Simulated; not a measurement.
Values are calculated unless marked as measured or tabulated.
Task: These are the eigenvalues of the occupied orbitals of an atom or ion with whole-number occupations (eV). Code: a radial shooting solver on a logarithmic mesh with Libxc functionals. Model: non-relativistic Kohn-Sham, LDA (Slater exchange, Perdew-Wang correlation), spin-unpolarised, spherical densities, point nucleus.

| orbital | eigenvalue |
|---|---|
| 1s | -132135.5 |
| 2s | -23555.11 |
| 2p | -22896.70 |
| 3s | -6209.596 |
| 3p | -5876.661 |
| 3d | -5252.368 |
| 4s | -1688.219 |
| 4p | -1527.133 |
| 4d | -1224.218 |
| 4f | -798.4733 |
| 5s | -393.3104 |
| 5p | -325.5235 |
| 5d | -203.6875 |
| 6s | -69.8491 |
| 5f | -54.3189 |
| 6p | -50.0031 |
| 6d | -21.1853 |
| 7s | -16.9414 |

Which element is it, and in what charge state? The configuration may be excited.

Result: Z = 105, dubnium, charge +2: Db2+ in [Rn] 5f14 6d2 7s1. The list shows which subshells hold electrons but not how many an open one holds; the 1s level, -4855.9 hartree, gives Z - s = 98.5 by -(Z - s)^2/2, which with screening narrows Z to a few neighbours, and the depths of the outer levels then fix element, charge and occupations together.

Run time: the run behind this took 0.17 s (wall time) on one thread (processor not recorded).
